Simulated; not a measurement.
Values are calculated unless marked as measured or tabulated.
The mean radii <r> (bohr) of the occupied orbitals of an atom or ion are listed with their occupations. Level of theory: Dirac Kohn-Sham, PBE, spin-unpolarised, spherical densities, finite nucleus; Fermi nuclear charge, rms radius of each element as measured or else 0.836 A^(1/3) + 0.57 fm (a radial shooting solver on a logarithmic mesh with Libxc functionals).

orbital  occ.      <r>
1s1/2       2  0.01344
2s1/2       2  0.05562
2p1/2       2  0.04494
2p3/2       4  0.05531
3s1/2       2   0.1448
3p1/2       2   0.1359
3p3/2       4   0.1546
3d3/2       4   0.1332
3d5/2       6   0.1387
4s1/2       2   0.3146
4p1/2       2   0.3126
4p3/2       4   0.3493
4d3/2       4   0.3456
4d5/2       6   0.3565
4f5/2       6   0.3448
4f7/2       8   0.3501
5s1/2       2   0.6535
5p1/2       2   0.6786
5p3/2       4   0.7570
5d3/2       4   0.8433
5d5/2       6   0.8705
6s1/2       2    1.409
6p1/2       2    1.548
6p3/2       3    1.740
5f5/2       3    1.253
6d3/2       1    2.243

Name the element and its charge. Open shells, if any, fill j = l - 1/2 first.

Answer. Z = 93, neptunium, charge +4: Np4+ in [Hg] 5f3 6p5 6d1. The 1s radius gives Z: for a bare nucleus <r> = (2 gamma + 1)/(2Z) with gamma = sqrt(1 - (Z/c)^2), 0.01327 bohr for Z = 93, and screening makes it slightly larger (0.01344 here). The occupations add up to 89, and the charge is Z minus that.

Time and hardware: the run behind this took 0.27 s of wall time on one thread (processor not recorded).
